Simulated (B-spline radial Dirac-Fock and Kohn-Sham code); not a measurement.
**Energy-loss ionisation edge N4 of Sg**

System: the free seaborgium atom, 1s2 2s2 2p6 3s2 3p6 3d10 4s2 4p6 4d10 4f14 5s2 5p6 5d10 5f14 6s2 6p6 6d4 7s2 (predicted ground configuration). Method: the first Born approximation with generalised oscillator strengths from a Dirac-Hartree-Slater potential (longitudinal and transverse terms; continuum final states only, so no white lines or fine structure). Computed with a radial finite-basis atomic code. The edge is taken at 1330.6 eV (orbital energy of the model).

The run's input, task.json:

```json
{"items": [{
  "Z": 106,
  "q": 0,
  "cfg": [[1, 0, 2], [2, 0, 2], [2, 1, 6], [3, 0, 2], [3, 1, 6], [3, 2, 10], [4, 0, 2], [4, 1, 6], [4, 2, 10], [4, 3, 14], [5, 0, 2], [5, 1, 6], [5, 2, 10], [5, 3, 14], [6, 0, 2], [6, 1, 6], [6, 2, 4], [7, 0, 2]],
  "A": 269,
  "rrms": 5.9666,
  "do": "eels",
  "beams": [[60, 20], [60, 100], [80, 50], [100, 5], [100, 100], [120, 5], [120, 10], [200, 5], [200, 10], [200, 20], [300, 5], [300, 10], [300, 50], [300, 100]]
}]}
```

Command: `python xray2_run.py task.json out`

Edge shape dσ/dE in barn per eV:

```tsv
E − edge (eV)	80 kV, 50 mrad	100 kV, 100 mrad	300 kV, 100 mrad
1	1.05	1.38	0.831
3	1.10	1.45	0.872
6	1.25	1.62	0.984
10	1.64	2.01	1.24
15	2.21	2.57	1.61
20	2.60	2.95	1.87
30	2.94	3.27	2.09
40	3.13	3.45	2.20
50	3.27	3.60	2.30
65	3.43	3.85	2.45
80	3.65	4.23	2.65
100	3.99	4.86	3.00
125	4.25	5.38	3.29
150	4.22	5.45	3.32
200	3.92	5.16	3.16
250	3.60	4.79	2.96
300	3.30	4.45	2.77
```

For the first setting the maximum lies 125 eV above the edge, a delayed edge: the centrifugal barrier keeps slow electrons of high angular momentum away from the core. The intensity 300 eV above the edge is 78 % of the maximum.
